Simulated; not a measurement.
All-electron atom: Zr in [Kr] 5s2 5p2 (not the ground configuration).

Calculated with a radial shooting solver on a logarithmic mesh with Libxc functionals: scalar-relativistic Kohn-Sham, BLYP, spin-polarised, spherical densities, finite nucleus; open shells are filled with parallel spins first (spin-orbit coupling, left out, can overturn this in heavy ions); Fermi nuclear charge, rms radius 4.2694 fm.

Energy parts (hartree):
total: -3598.72006
kinetic: 3700.42538
electron-nucleus: -8653.20794
Hartree: 1468.14595
exchange-correlation: -114.08344

Orbitals (lengths in bohr, moments of r in powers of bohr; <r^-3> diverges for s and p1/2; r(max) is where P^2 peaks):
orbital,occ.,eigenvalue (hartree),r(max),<1/r>,<r>,<r^-3>
1s up,1,-655.4824,0.02414,41.25,0.03707,-
1s down,1,-655.4815,0.02414,41.26,0.03707,-
2s up,1,-91.10553,0.1370,9.249,0.1626,-
2s down,1,-91.10494,0.1370,9.249,0.1626,-
2p up,3,-81.29007,0.1095,9.014,0.1417,2154
2p down,3,-81.28912,0.1095,9.014,0.1417,2154
3s up,1,-15.18284,0.4082,3.139,0.4586,-
3s down,1,-15.18169,0.4082,3.139,0.4586,-
3p up,3,-11.98667,0.4021,2.981,0.4622,346.5
3p down,3,-11.98537,0.4021,2.981,0.4622,346.5
3d up,5,-6.73914,0.3470,2.740,0.4525,45.09
3d down,5,-6.73774,0.3471,2.741,0.4524,45.10
4s up,1,-2.29050,1.072,1.132,1.198,-
4s down,1,-2.28653,1.072,1.131,1.198,-
4p up,3,-1.46350,1.167,0.9998,1.338,47.67
4p down,3,-1.46008,1.168,0.9995,1.338,47.60
4d up,0,-0.33393,1.501,0.6863,1.940,3.254
4d down,0,-0.32623,1.498,0.6955,1.906,3.337
5s up,1,-0.26852,2.883,0.3929,3.278,-
5s down,1,-0.24114,2.826,0.3985,3.261,-
5p up,2,-0.12106,3.513,0.3091,4.141,4.573
5p down,0,-0.09306,3.528,0.3008,4.304,4.387

The highest occupied level is 5p up at -3.294 eV. The configuration is held as typed, so some empty levels lie below it. The electron density at the nucleus is 7.615e+04 e/bohr^3 (large components only). The spin density at the nucleus is -0.5775 e/bohr^3 (1s -0.0663, 2s 0.0147, 3s 0.0152, 4s 0.1335, 5s -0.6746). Spin moment in Bohr magnetons: 2. Summed over all electrons, <r^2> = 83.64 bohr^2, which gives a Langevin (diamagnetic) susceptibility term of -66.2 x 10^-6 cm^3/mol. The density falls to 0.001 e/bohr^3 at r = 5.48 bohr.

The calculation behind this took 0.27 s (wall time) on one thread (processor not recorded).
